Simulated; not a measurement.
Results of a calculation; reference values are marked as such.
All-electron atom: Ta2+ in [Xe] 4f14 5d3. Code: a radial shooting solver on a logarithmic mesh with Libxc functionals. Model: scalar-relativistic Kohn-Sham, r2SCAN, spin-unpolarised, spherical densities, finite nucleus; meta-GGA in the generalised Kohn-Sham scheme; Fermi nuclear charge, rms radius 5.3507 fm.

Unscreened Slater integrals over Kohn-Sham orbitals (eV).

| integral | value |
|---|---|
| F0(5d,5d) | 12.530 |
| F2(5d,5d) | 6.4054 |
| F4(5d,5d) | 4.1838 |
| F0(5d,4f) | 16.351 |
| F2(5d,4f) | 3.6418 |
| F4(5d,4f) | 1.6989 |
| G1(5d,4f) | 1.4847 |
| G3(5d,4f) | 1.2460 |
| G5(5d,4f) | 0.95887 |
| F0(5d,5p) | 14.760 |
| F2(5d,5p) | 6.9528 |
| G1(5d,5p) | 8.1014 |
| G3(5d,5p) | 4.9678 |
| F0(5d,5s) | 15.322 |
| G2(5d,5s) | 5.0260 |
| F0(4f,4f) | 39.517 |
| F2(4f,4f) | 18.928 |
| F4(4f,4f) | 11.907 |
| F6(4f,4f) | 8.5759 |
| F0(4f,5p) | 23.185 |
| F2(4f,5p) | 7.4537 |
| G2(4f,5p) | 3.4464 |
| G4(4f,5p) | 2.7332 |
| F0(4f,5s) | 26.252 |
| G3(4f,5s) | 4.2887 |
| F0(5p,5p) | 18.997 |
| F2(5p,5p) | 10.230 |
| F0(5p,5s) | 20.367 |
| G1(5p,5s) | 13.565 |
| F0(5s,5s) | 22.173 |

Derived for the open shells (J is the average intra-shell exchange parameter used in DFT+U). 5d: Racah B = F2/49 - 5 F4/441 = 0.08329 eV, C = 35 F4/441 = 0.3320 eV, C/B = 3.99, F4/F2 = 0.653, J = (F2 + F4)/14 = 0.7564 eV.

Run time: the calculation behind this took 0.14 s (wall time) on one thread (processor not recorded).
